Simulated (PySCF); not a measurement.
## Computed vibrations of AcOF

AcOF (singlet). PySCF 2.14.0, RKS PBE0, Ac Stuttgart RSC 1997 with ECP60, O def2-SVP, F def2-SVP; non-relativistic Hamiltonian with scalar-relativistic core potentials where named; density fitting; no spin-orbit coupling. Central differences of gradients.

```xyz
3

Ac    0.0346    0.0000   -0.1533
O     1.6653    0.0000    0.9443
F    -1.8159    0.0000    1.0365
```

Run from Python with OMP_NUM_THREADS=2. Where DIIS fails, smearing, a level shift and second-order steps follow.
It took 60 s on 2 threads of Arm Neoverse V1, with other jobs on the host.

**Question.** What are the harmonic wavenumbers and infrared intensities?

**Answer.** Modes are labelled in Cs; negative numbers are unstable modes, those under 60 cm⁻¹ near the noise; a finer grid moves soft modes by up to 10 cm⁻¹.
| cm⁻¹ | km/mol | symmetry |
| --- | --- | --- |
| 138 | 33.0 | a' |
| 512 | 128.3 | a' |
| 760 | 184.8 | a' |

**Question.** Is this a minimum?

**Answer.** Yes. Ideal gas at 298.15 K and 1 bar: S = 297.7 J/(mol K), Cp = 49.4 J/(mol K), H − H(0 K) = 12.5 kJ/mol (rigid rotor, harmonic modes, spin degeneracy alone).
